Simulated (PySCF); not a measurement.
# Identify the compound

The spectra below were simulated for a compound C₂H₁₁NOSi₃.

¹H NMR (300 MHz, computed): δ 5.03 (s, 2H), 4.92 (s, 6H), 2.54 (s, 3H).

¹³C{¹H} NMR (computed): δ 248.2, 38.0.

[PySCF 2.14.0 with density-fitted response routines: PBE0/pcSseg-1 with gauge-including orbitals; geometry from GFN2-xTB; in vacuum; non-relativistic; equivalent nuclei averaged; a single conformation]

Chemical shifts δ = σref − σ; ¹H (31.72 ppm) and ¹³C (186.93 ppm) vs TMS, all at this level.

Q: What is the structure?

A: 
- Rings plus π bonds: 1 (no ring in the answer).
- 2 carbon signals for 2 carbons: no two carbons are equivalent.
- Carbon types of the structure: 1 × C, 1 × CH3, leaving 8 H on heteroatoms.
- δC 248.2: carbonyl carbon.
- δC 38.0: methyl carbon α to a carbonyl; α to the electron-withdrawing carbonyl group.
- δH 5.03: hydrogen on a silicon bonded to C, N.
- δH 4.92: hydrogen on a silicon bonded to N.
- δH 2.54: hydrogen on a methyl carbon α to a carbonyl; α to C=O.

These data were computed for SMILES CC(=O)[SiH2]N([SiH3])[SiH3].

The data come from this structure; uniqueness wasn't tested.

Shifts are as computed. Against solution values, carbons near 30 ppm lie about +3 ppm off and those near 130 ppm about +5 ppm. Of 1309 compounds with measured shifts, 239 miss one by over three times the rms of a fit or turn the order of signals round; such compounds aren't used in these exercises. Multiplicities follow the n + 1 count of equivalent neighbours, as no J values were calculated; m marks all less simple cases, F and P coupling included.

Cost: the PBE0/pcSseg-1 NMR shielding run behind this (18 atoms in its input) needed 60 s of wall time on one thread of Arm Neoverse N1, with a peak memory of 0.87 GiB. The host was shared with other jobs, which can slow a run.
